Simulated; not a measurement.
Molecule: SbH₃, charge 0, multiplicity 3. 
Geometry from a B3LYP-D3(BJ)/def2-TZVP optimisation:
```xyz
4

Sb     0.0100    -0.0285     0.0045
H     -1.7324    -0.6716    -0.0272
H     -0.5463     1.5638    -0.2486
H      1.7702     0.5633     0.0444
```
Charge 0, spin multiplicity 3.

Basis-set convergence of Hartree-Fock and CCSD(T) correlation energies (hartree) with the program. Conventions: valence correlation only, UHF/UKS for unpaired electrons, spin-orbit terms neglected. The frozen core is the preceding noble-gas configuration, with the filled d and f shells of earlier blocks. Past Kr the def2 sets carry scalar-relativistic core potentials.

| basis | functions | E(HF) | E(corr, CCSD(T)) |
|---|---|---|---|
| def2-SVP | 41 | -240.88574 | -0.12358 |
| def2-TZVPP | 92 | -240.89718 | -0.15499 |
| def2-QZVPP | 172 | -240.89935 | -0.16422 |

Question: Extrapolate the correlation energy of the two largest sets (X = 3 and 4) as X^-3.

Answer: E(corr) = (64·(-0.16422) - 27·(-0.15499))/37 = -0.1710 Eh, an estimate of the basis-set limit. The largest set recovers 96.1 % of it.
